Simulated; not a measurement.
Task: The table gives one normalised radial function P(r) = r R(r) of Md87+ in [Ne] 3s2 3p2 (r in bohr). Method: scalar-relativistic Kohn-Sham, r2SCAN, spin-polarised, spherical densities, finite nucleus; open shells are filled with parallel spins first (spin-orbit coupling, left out, can overturn this in heavy ions); meta-GGA in the generalised Kohn-Sham scheme; Fermi nuclear charge, rms radius 5.89 fm (estimated from 0.836 A^(1/3) + 0.57 fm); computed with a radial shooting solver on a logarithmic mesh with Libxc functionals.

r	P
0.0008493	0.0261
0.00116	0.0424
0.001598	0.0697
0.0022	0.1141
0.00303	0.1855
0.004173	0.2982
0.005747	0.4710
0.007914	0.7237
0.0109	1.0666
0.01501	1.4745
0.02067	1.8451
0.02824	1.9575
0.03889	1.4994
0.05355	0.2310
0.07375	-1.5904
0.1016	-2.9808
0.1399	-2.8992
0.1926	-1.5945
0.2652	-0.4447
0.3653	-0.0512

Which n and l does it have? It may be an empty orbital.

Result: n = 3, l = 1: the number of nodes gives n - l - 1 = 1, the rise at small r (about r^(l+1), flatter next to the nucleus through relativity) gives l, and the extent must fit the shell. The curve is that of 3p up; the table hardly tells the two spins apart. 3p up: eigenvalue -13244.5 eV, 1 radial node at r = 0.0559 bohr, <r> = 0.124 bohr, 90 % of the charge inside 0.184 bohr.

The run behind this needed 0.14 s of wall time on one thread (processor not recorded).
